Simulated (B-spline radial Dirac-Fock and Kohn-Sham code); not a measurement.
**Bk³⁺: scattering cross sections and density moments**

System: Bk³⁺, [Rn] 5f6 6d2 (an excited configuration).

The computed values come from a radial finite-basis atomic code: Dirac-Fock densities.

```
Sum of ⟨r⟩                          : 49.21 bohr
Sum of ⟨r²⟩                         : 55.15 bohr²
Sum of ⟨1/r⟩                        : 866.21 per bohr
Langevin diamagnetic susceptibility : -43.7 × 10⁻⁶ cm³/mol
Lamb shielding (α²/3)Σ⟨1/r⟩         : 15380 ppm
```

Coherent scattering is the Thomson cross section weighted by f₀², without anomalous dispersion; incoherent scattering is Klein-Nishina weighted by S. The Lamb formula is the non-relativistic shielding expression. Electron correlation is left out.

```
hν (keV)  coherent (b)  incoherent (b)  incoherent per electron (b)
       1          5720          0.8696                      0.00925
       2          5321           2.795                       0.0297
  8.0478          2880           13.62                        0.145
      10          2427           16.19                        0.172
      20          1205           25.44                        0.271
      50         347.5           35.60                        0.379
     200         34.68           34.78                        0.370
    1000         1.731           19.59                        0.208
```

Incoherent scattering overtakes coherent scattering between 50 and 200 keV.
